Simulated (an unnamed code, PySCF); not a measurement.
C2H4BrClSi (SMILES C=C[SiH](Cl)Br), singlet, at a GFN2-xTB geometry, with bond 2-1 at 1.4 times its length. Base run: CASSCF(4,5)/STO-3G in PySCF.

The PySCF input:
```python
from pyscf import gto, scf, mcscf
import numpy

mol = gto.Mole()
mol.atom = '''
    Si   -0.08681265   -0.19529131   -0.83911234
    Cl    1.20624614    2.09236742   -1.88490635
    Br    0.65131155   -0.59936546    1.21080191
    C    -1.93855015    0.09718524   -0.72317011
    C    -2.67451861   -0.03026276    0.37102783
    H     0.28294158   -1.37759400   -1.59892096
    H    -2.42480429    0.39653251   -1.64402521
    H    -2.24894672   -0.32344909    1.31812206
    H    -3.73691860    0.15608454    0.37102039
'''
mol.basis = 'sto-3g'
mol.verbose = 3
mol.build()

mf = scf.RHF(mol)
mf.kernel()
mc = mcscf.CASSCF(mf, 5, 4)
mc.fix_spin_(ss=0.0)
mc.kernel()
occ = numpy.linalg.eigvalsh(mc.fcisolver.make_rdm1(mc.ci, mc.ncas, mc.nelecas))[::-1]
ss = mc.fcisolver.spin_square(mc.ci, mc.ncas, mc.nelecas)[0]
print('natural occupations', occ.round(4), ' <S^2>', round(ss, 4))
```

Programs used: unnamed code, PySCF; a row that names a program was run with it.

The base run was repeated with changes; each row names its change, and settings that it needs were set with it.

```
change                                                ΔE vs base (kcal/mol)                      natural occupations  <S^2> of the state
----------------------------------------------------  ---------------------  ---------------------------------------  ------------------
base                                                                  0.000                 1.98 1.87 0.13 0.02 0.00                0.00
correction = SC-NEVPT2                                                  [?]                 1.98 1.87 0.13 0.02 0.00                0.00
code = unnamed; correction = SC-NEVPT2, all electrons                    [?]                                        -                   -
orbitals = fixed (CASCI); correction = SC-NEVPT2                      -87.5                 2.00 1.93 0.07 0.00 0.00                0.00
conv_tol = 1e-5                                                       0.111                 1.98 1.87 0.13 0.02 0.00                0.00
orbitals = fixed (CASCI)                                                [?]                 2.00 1.93 0.07 0.00 0.00                0.00
start = MP2 natural orbitals                                         -19.39                 1.89 1.86 0.14 0.11 0.00                0.00
active space = 6 electrons, 4 orbitals                                 6.50                      2.00 2.00 1.87 0.13                0.00
active space = 10 electrons, 8 orbitals                              -32.90  2.00 2.00 1.98 1.89 1.86 0.14 0.11 0.02                0.00
active space = 4 electrons, 6 orbitals                                -2.17            1.98 1.87 0.13 0.02 0.00 0.00                0.00
state_average = 2 states                                               7.33                                        -                   -
```

What belongs in the gaps?


- correction = SC-NEVPT2, ΔE vs base (kcal/mol): -94.1
- code = unnamed; correction = SC-NEVPT2, all electrons, ΔE vs base (kcal/mol): -98.7
- orbitals = fixed (CASCI), ΔE vs base (kcal/mol): 15.53

Active orbitals are taken around the Fermi level unless the row says otherwise; CASSCF can end in different local minima, and two programs can end on different orbitals. State-averaged rows give the lowest state.
